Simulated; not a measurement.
Strength of the Ga–H bond: GaH(SH)2 → Ga(SH)2 + H

Species: GaH(SH)2, singlet; Ga(SH)2, doublet; H atom, doublet. 

Shapes, held fixed at every level: PBE0-D4/def2-TZVP. Flexible molecules stand in one conformer, not always the lowest. Programs: an electronic-structure code. Electronic energies: no zero-point or thermal term.

```json
{"level": "PBE-D4/def2-TZVPP", "kind": "GGA", "ΔE (kJ/mol)": "+325.5", "less CCSD(T)/def2-TZVPP": "-22.3", "core time (sum over the molecules)": "12 s"}
{"level": "r2SCAN-D4/def2-TZVPP", "kind": "meta-GGA", "ΔE (kJ/mol)": "+334.1", "less CCSD(T)/def2-TZVPP": "-13.7", "core time (sum over the molecules)": "25 s"}
{"level": "B3LYP-D4/def2-TZVPP", "kind": "global hybrid", "ΔE (kJ/mol)": "+338.1", "less CCSD(T)/def2-TZVPP": "-9.7", "core time (sum over the molecules)": "24 s"}
{"level": "PBE0-D4/def2-TZVPP", "kind": "global hybrid", "ΔE (kJ/mol)": "+331.7", "less CCSD(T)/def2-TZVPP": "-16.1", "core time (sum over the molecules)": "16 s"}
{"level": "wB97M-V/def2-TZVPP", "kind": "range-separated hybrid", "ΔE (kJ/mol)": "+345.5", "less CCSD(T)/def2-TZVPP": "-2.3", "core time (sum over the molecules)": "54 s"}
{"level": "wB97X-V/def2-TZVPP", "kind": "range-separated hybrid", "ΔE (kJ/mol)": "+352.6", "less CCSD(T)/def2-TZVPP": "+4.8", "core time (sum over the molecules)": "39 s"}
{"level": "CCSD/def2-TZVPP", "kind": "coupled cluster or CI", "ΔE (kJ/mol)": "+347.8", "less CCSD(T)/def2-TZVPP": "0.0", "core time (sum over the molecules)": "–"}
{"level": "CCSD(T)/def2-TZVPP", "kind": "coupled cluster or CI", "ΔE (kJ/mol)": "+347.8", "less CCSD(T)/def2-TZVPP": "0.0", "core time (sum over the molecules)": "26 s"}
```

The highest level, CCSD(T)/def2-TZVPP, gives ΔE = +347.8 kJ/mol; the levels span +325.5 to +352.6. The column of differences is taken from that level and isn't an error. No measured value is set beside it here. Open shells run unrestricted unless RO is named. Relativity is left out for Ga unless named. Correlated rows may include outer-core shells of Ga, which these sets cover unevenly. Core time is wall time times threads, on shared x86 and Arm servers, and rough.

Cost: 22 timed runs behind this (inputs of 5 to 11 atoms) took 1.9 s to 7 min of wall time each (median 6 s), on 2 to 4 threads of AMD EPYC 7R13 or Intel Xeon Platinum 8488C (where recorded), plus one NVIDIA H100 GPU for 2 of the runs. Of these: PBE-D4/def2-TZVPP single point (3 runs, 5 to 11 atoms), 1.9 to 3.2 s each on 2 to 4 threads; PBE0-D4/def2-TZVP vibrational analysis (6 atoms), 2 min on 2 threads. Launch command of the longest: `dft run in.yaml --threads 4 --pin off --events-out ev --progress --plain --max-ram 10444MiB`. The times give a sense of scale, and aren't a controlled comparison. Some hosts and some GPUs were shared, so the times are rough. The program was a development build.
